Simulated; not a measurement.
# Relaxing a trial structure of CH2AlGaSn+

The starting geometry of this gas-phase doublet was optimised with GFN2-xTB.

```yaml
atoms:
  - { symbol: C, position_ang: [0.2133, -0.7459, 0.0318] }
  - { symbol: Al, position_ang: [-0.2528, 0.4657, -1.5223] }
  - { symbol: Ga, position_ang: [-2.4507, -0.6117, -0.0071] }
  - { symbol: Sn, position_ang: [1.9879, -0.9698, 1.1949] }
  - { symbol: H, position_ang: [0.1132, -1.7321, -0.5040] }
  - { symbol: H, position_ang: [0.2068, 1.3898, -2.7295] }
```

Task: Predict what it relaxes into with PBE0-D3(BJ)/def2-SVP.

Result: New bonds form, giving a structure with H6 bridging Al2 and Sn4, given below by its coordinates. Distances that change by over a tenth: Al2–Ga3 (2.88 → 3.43 Å). Contacts that close: C1–Ga3 (2.67 → 2.18 Å), Al2–Sn4 (3.80 → 2.89 Å), Sn4–H6 (4.91 → 2.11 Å).

The energy falls by 0.87 eV over 17 steps:

| step | E − E(last) (eV) |
| --- | --- |
| 1 | 0.867 |
| 3 | 0.507 |
| 5 | 0.453 |
| 6 | 0.380 |
| 8 | 0.241 |
| 10 | 0.098 |
| 12 | 0.013 |
| 13 | 0.008 |
| 15 | 0.000 |
| 17 | 0.000 |

Final geometry (Å):

```xyz
6

C    -0.2068   -0.8953   -0.4764
Al   -0.1871    0.1574   -2.0681
Ga   -2.1009   -0.8289    0.6067
Sn    1.6025    0.0916    0.1969
H    -0.2676   -1.9943   -0.3525
H     0.9775    1.2658   -1.4426
```

No frequencies were run, so the end isn't proven a minimum. Open shells are spin-unrestricted. Atoms past krypton carry core potentials, without spin–orbit terms. Run with an electronic-structure code, 3.6 min on 2 threads of Intel(R) Xeon(R) Processor @ 2.50GHz (Skylake/Cascade Lake), with other jobs on the host.
